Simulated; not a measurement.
The same ligand exchange along the group B, Al, Ga, In.

Calculated with an electronic-structure code (gas phase, PBE0-D4/def2-TZVP geometries, no zero-point term in ΔE). CCSD(T)/CBS is the MP2 limit (def2-TZVPP, def2-QZVPP) plus CCSD(T) − MP2 in def2-TZVPP, frozen cores. This one scheme is used for every species. DFT in def2-TZVPP. def2 core potentials past Kr. For Ga, In outer-core shells are correlated without core-valence functions, which leaves a few kJ/mol of doubt a bond. Scalar relativity is left out up to krypton. One conformer a species, not always the lowest.

| reaction | ωB97X-V (kJ/mol) | revPBE-D4 (kJ/mol) | B2PLYP (kJ/mol) | CCSD(T)/CBS(def2) (kJ/mol) |
| --- | --- | --- | --- | --- |
| `CB(F)F` + CH₃OH → `COB(C)F` + H–F | 19 | 13 | 20 | 12 |
| `[CH3][Al]([F])[F]` + CH₃OH → `C[O][Al]([CH3])[F]` + H–F | 51 | 48 | 52 | 49 |
| `[CH3][Ga]([F])[F]` + CH₃OH → `C[O][Ga]([CH3])[F]` + H–F | 42 | 36 | 41 | 31 |
| `[CH3][In]([F])[F]` + CH₃OH → `C[O][In]([CH3])[F]` + H–F | 40 | 36 | 37 | 28 |

Largest T1 diagnostic: 0.016, for `C[O][In]([CH3])[F]`.

Wall times of runs on species here: PBE0-D4/def2-TZVP vibrational analysis (10 runs), 1.2 s to 2.9 min each. They ran on 2 to 4 threads of various AMD EPYC and Arm Neoverse processors (where recorded), plus one NVIDIA H100 GPU for one of the runs. Some shared hosts and GPUs; development build.
